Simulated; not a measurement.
A set of 12 reactions (isomerisation), with CCSD(T)/CBS values in kJ/mol:

```
                                              reaction      ΔE
              `[GeH3][CH2]N1C=C1` → `N=C1C[CH]1[GeH3]`  -198.2
                        `FCS[SiH2]Cl` → `FC[SiH](S)Cl`   -26.6
                              `C1=NCCO1` → `C=C(O)C=N`    17.4
                    `C[SiH2]C=C(F)F` → `C=CC[SiH](F)F`  -386.2
                   `F[SiH2]C1C=NC1` → `C[Si](C)(F)C#N`  -250.7
                             `B[SiH2]CN` → `CB[SiH2]N`  -149.1
                         `CCOC(=O)CC` → `CC(=O)OC(C)C`   -14.1
                   `[SeH][SiH]1BS1` → `B1S[SiH2][Se]1`  -147.0
                 `[NH2][AlH][CH]=S` → `[AlH2]/[N]=C\S`    44.8
`[CH3][SnH]([AlH2])[SiH3]` → `[AlH2][SiH2][CH2][SnH3]`    52.8
                 `C[SiH2]C=C(F)F` → `F/C=C(\[SiH3])CF`    69.8
             `CO[CH2][AlH][F]` → `C[CH2][Al]([OH])[F]`  -294.7
```

Calculated with an electronic-structure code (gas phase, PBE0-D4/def2-TZVP geometries, no zero-point term in ΔE). CCSD(T)/CBS is the MP2 limit (def2-TZVPP, def2-QZVPP) plus CCSD(T) − MP2 in def2-TZVPP, frozen cores. Double bonds are as drawn, so ΔE can hold a change between cis and trans. Functionals use def2-TZVPP. B3LYP here is the variant with VWN-RPA as its local correlation; programs differ in this. Elements past krypton have def2 core potentials. For Ge, Se, Sn outer-core shells are correlated without core-valence functions, which leaves a few kJ/mol of doubt a bond. Scalar relativity is left out up to krypton. Each species was taken in one conformer, which may not be the lowest. Close contacts that the SMILES don't draw, and that count in the energies: H···Al 1.96 Å in `[AlH2][SiH2][CH2][SnH3]`.

(1) Give the mean, mean absolute and largest difference (level minus CCSD(T)/CBS, kJ/mol) for: PBE0-D4, B3LYP-D4, ωB97X-V, PBE, r2SCAN, B3LYP, SCS-MP2/def2-TZVPP, CCSD/def2-TZVPP, CCSD(T)/def2-TZVPP, HF/def2-QZVPP, SCS-MP2/def2-QZVPP, HF/CBS(def2), MP2/CBS(def2), CCSD/CBS(def2). (Best estimate.)

The largest T1 diagnostic in the set is 0.015, for `[AlH2]/[N]=C\S` (customary mark 0.02).

CCSD(T)/CBS is a level of theory with its own doubt, and the functionals carry their triple-zeta basis error, so these figures describe this set and don't rank the functionals.

Answers

(1) Computed: 
```
             level  mean  mean absolute  largest
           PBE0-D4   4.9           11.8     37.0
          B3LYP-D4   0.6            7.7    -22.1
           ωB97X-V   4.5           10.2     29.2
               PBE   7.3           14.1     51.1
            r2SCAN   0.9            9.5     30.7
             B3LYP   1.6            9.6     23.1
SCS-MP2/def2-TZVPP  -1.3            3.3    -10.1
   CCSD/def2-TZVPP  -0.1            3.6     -8.7
CCSD(T)/def2-TZVPP   0.7            3.5     10.8
     HF/def2-QZVPP  -3.2            9.7    -24.0
SCS-MP2/def2-QZVPP  -1.9            3.7     -9.0
      HF/CBS(def2)  -3.3            9.7    -23.9
     MP2/CBS(def2)  -3.4            5.8    -14.3
    CCSD/CBS(def2)  -0.8            2.1     -4.5
```

Wall-clock times of runs on species here (7 to 17 atoms): PBE0-D4/def2-TZVPP single point (23 runs), 1.9 to 8.5 s each on 2 to 4 threads, plus one NVIDIA H100 GPU for 2 of the runs; B3LYP-D4/def2-TZVPP single point (23 runs), 2.9 to 14 s each on 2 to 4 threads, plus one NVIDIA H100 GPU for 2 of the runs; wB97X-V/def2-TZVPP single point (23 runs), 4.8 to 22 s each on 2 to 4 threads, plus one NVIDIA H100 GPU for 2 of the runs; PBE0-D4/def2-TZVP relaxation (23 runs), 11 s to 2.5 min each on 2 to 4 threads, plus one NVIDIA H100 GPU for 2 of the runs; CCSD(T)/def2-TZVPP single point (23 runs), 17 s to 11 min each on 2 to 4 threads, plus one NVIDIA H100 GPU for 2 of the runs; PBE0-D4/def2-TZVP vibrational analysis (12 runs), 75 s to 5.9 min each on 2 to 4 threads. They ran on various AMD EPYC, Arm Neoverse and Intel Xeon processors (where recorded). Some hosts and some GPUs were shared, so the times are rough. The program was a development build.
